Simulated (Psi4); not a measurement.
H₃Al, singlet, geometry from GFN2-xTB (such geometries of metal compounds can be far from the true shape).

Input for Psi4:
```
memory 2 GB

molecule mol {
0 1
Al   -0.000000   -0.000000   -0.000000
H     0.642794   -0.455149    1.338556
H    -0.275758    1.506779   -0.256226
H    -0.367036   -1.051629   -1.082329
}

set {
  basis 6-311g**
  reference rks
  scf_type pk
  puream true
  d_convergence 1e-8
  dft_radial_points 99
  dft_spherical_points 590
}

energy('b3lyp')
print_variables()
```

Problem. What does this run give for the number of basis functions, total energy, dipole moment, nuclear repulsion energy?

Solution. 
```yaml
number_of_basis_functions: 44
total_energy: -244.2280 Eh
dipole_moment: 0.00 D
nuclear_repulsion_energy: 13.8785 Eh
```
